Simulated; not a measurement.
Rf4+, 100 electrons, occupied as [Rn] 5f14.

All-electron calculation, scalar-relativistic Kohn-Sham, PBE, spin-polarised, spherical densities, finite nucleus; Fermi nuclear charge, rms radius 5.95 fm (estimated from 0.836 A^(1/3) + 0.57 fm). Program: a radial shooting solver on a logarithmic mesh with Libxc functionals.

Energy parts (hartree):
part                       energy
total                 -38458.1178
kinetic                48099.5430
electron-nucleus      -99853.2480
Hartree                13887.1050
exchange-correlation    -591.5178

Orbitals (lengths in bohr, moments of r in powers of bohr; r(90%) holds 90 % of the orbital's charge):
| orbital | occ. | eigenvalue (hartree) | r(90%) |
|---|---|---|---|
| 1s | 2 | -5794.795 | 0.0211 |
| 2s | 2 | -1139.897 | 0.0742 |
| 2p | 6 | -898.5610 | 0.0752 |
| 3s | 2 | -299.7649 | 0.180 |
| 3p | 6 | -234.5427 | 0.194 |
| 3d | 10 | -188.4609 | 0.183 |
| 4s | 2 | -82.72512 | 0.374 |
| 4p | 6 | -61.53904 | 0.414 |
| 4d | 10 | -43.97319 | 0.437 |
| 4f | 14 | -26.67585 | 0.436 |
| 5s | 2 | -20.67077 | 0.739 |
| 5p | 6 | -13.79386 | 0.851 |
| 5d | 10 | -7.65847 | 0.997 |
| 5f | 14 | -2.06848 | 1.45 |
| 6s | 2 | -4.26173 | 1.61 |
| 6p | 6 | -2.62742 | 2.04 |

The highest occupied level is 5f at -56.286 eV. For comparison, the ionisation energy in NIST's Atomic Spectra Database is 64 eV (theoretical). In exact Kohn-Sham theory the highest level is minus the ionisation energy, but local and semilocal functionals leave it too shallow, through self-interaction and a potential that decays too fast; potentials with the right tail come closer. Summed over all electrons, <r^2> = 42.74 bohr^2, which gives a Langevin (diamagnetic) susceptibility term of -33.9 x 10^-6 cm^3/mol. The density falls to 0.001 e/bohr^3 at r = 3.05 bohr. The electron density at the nucleus is 1.951e+07 e/bohr^3 (large components only).

Beside tabulated values, note that scalar-relativistic runs lack spin-orbit coupling.

Cost: the calculation behind this needed 0.43 s of wall time on one thread (processor not recorded).
